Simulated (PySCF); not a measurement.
Molecule: Dichloromethylborane (CB(Cl)Cl, CH3BCl2).

Bonds (- single, = double, # triple, : aromatic): C1-B2 1.557 Å, B2-Cl3 1.753 Å, B2-Cl4 1.757 Å. C1 carries H5, H6, H7.

Spin–spin couplings on one PBE0-D3(BJ)/def2-SVP geometry, PySCF 2.14, gas phase, non-relativistic, equivalent pairs averaged; isotopes $^{13}$C, $^{1}$H, $^{11}$B; basis pcJ-1.

How do the couplings (Hz) change with the functional? Times are CPU seconds on shared hosts with different chips, so compare them loosely.

## Answers


```tsv
functional	functions	$^{1}J$(C1,H5)	$^{1}J$(C1,B2)	$^{2}J$(H5,H6)	$^{2}J$(B2,H5)	core-s
HF	146	152.5	96.0	-32.0	-14.7	7.9
LDA	146	98.9	54.3	-9.9	-3.5	7
PBE	146	117.8	67.1	-14.2	-4.9	11
KT2	146	123.8	56.7	-19.3	-5.9	12
B3LYP	146	128.9	73.5	-16.1	-5.6	8.7
PBE0	146	121.2	70.7	-16.5	-6.3	13
B97-2	146	115.6	72.9	-14.1	-4.6	13
BHandHLYP	146	138.0	80.7	-19.7	-7.6	14
CAM-B3LYP	146	126.3	72.2	-16.5	-6.0	18
```

Hardware for the timed runs behind this: one thread of Arm Neoverse V1 (where recorded). Some machines were shared with other jobs.
